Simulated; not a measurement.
All-electron atom: Cf46+ in [Kr] 4d10 4f6.

All-electron calculation, scalar-relativistic Kohn-Sham, exchange-only LDA, spin-polarised, spherical densities, point nucleus; open shells are filled with parallel spins first (spin-orbit coupling, left out, can overturn this in heavy ions). Program: a radial shooting solver on a logarithmic mesh with Libxc functionals.

Energy parts (eV):
total: -859809.89
kinetic: 1051344.95
electron-nucleus: -2102755.22
Hartree: 203157.86
exchange: -11557.47

Orbitals (lengths in bohr, moments of r in powers of bohr):
orbital  occ.  eigenvalue (eV)  <1/r>      <r>       <r^4>
1s up       1        -137743.9  138.9  0.01237   1.381e-07
1s down     1        -137743.9  138.9  0.01237   1.381e-07
2s up       1        -28011.20  32.74  0.05191  0.00001830
2s down     1        -28010.54  32.74  0.05191  0.00001829
2p up       3        -23059.67  26.21  0.04936  0.00001793
2p down     3        -23059.05  26.21  0.04935  0.00001793
3s up       1        -8668.329  12.02   0.1337   0.0006331
3s down     1        -8657.509  12.03   0.1336   0.0006313
3p up       3        -7311.244  10.22   0.1393   0.0007906
3p down     3        -7299.601  10.23   0.1392   0.0007879
3d up       5        -6264.857  9.400   0.1270   0.0006093
3d down     5        -6255.562  9.410   0.1269   0.0006062
4s up       1        -3589.584  5.497   0.2781     0.01067
4s down     1        -3574.457  5.486   0.2785     0.01072
4p up       3        -3121.470  4.805   0.2980     0.01438
4p down     3        -3107.562  4.794   0.2984     0.01446
4d up       5        -2712.982  4.412   0.3008     0.01581
4d down     5        -2699.198  4.401   0.3014     0.01594
4f up       6        -2327.719  4.129   0.2799     0.01264
4f down     0        -2311.484  4.121   0.2807     0.01281

The highest occupied level is 4f up at -2327.7 eV. Summed over all electrons, <r^2> = 2.740 bohr^2, which gives a Langevin (diamagnetic) susceptibility term of -2.17 x 10^-6 cm^3/mol.

The calculation behind this needed 0.23 s of wall time on one thread (processor not recorded).
